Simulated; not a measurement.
Charge is removed step by step from the 6s down level of Rn+, starting from [Xe] 4f14 5d10 6s(up 1, down 1) 6p5. Calculated with a radial shooting solver on a logarithmic mesh with Libxc functionals: non-relativistic Kohn-Sham, PBEsol, spin-polarised, spherical densities, point nucleus; open shells are filled with parallel spins first (spin-orbit coupling, left out, can overturn this in heavy ions); relativity is left out, which matters for an element this heavy.

removed (e)  E - E(0) (eV)  eigenvalue (eV)  E minus straight line (eV)
0                    0.000          -25.073                       0.000
0.1                  2.553          -25.984                      -0.417
0.2                  5.197          -26.900                      -0.744
0.3                  7.933          -27.822                      -0.978
0.4                 10.762          -28.750                      -1.120
0.5                 13.683          -29.682                      -1.168
0.6                 16.698          -30.620                      -1.124
0.7                 19.807          -31.562                      -0.985
0.8                 23.011          -32.509                      -0.752
0.9                 26.309          -33.460                      -0.423
1                   29.703          -34.415                       0.000

Removing the whole electron costs 29.703 eV by Delta-SCF, against 25.073 eV from minus the eigenvalue at the starting occupation. Slater's transition state (half an electron removed) gives 29.682 eV. Integrating minus the eigenvalue over the occupation (Janak's theorem) gives 29.703 eV. The mean slope of the eigenvalue, de/dn, is 9.34 eV per electron.

Timing: 11 timed runs behind this needed 0.25 to 0.26 s of wall time each (median 0.25 s), on one thread (processor not recorded).
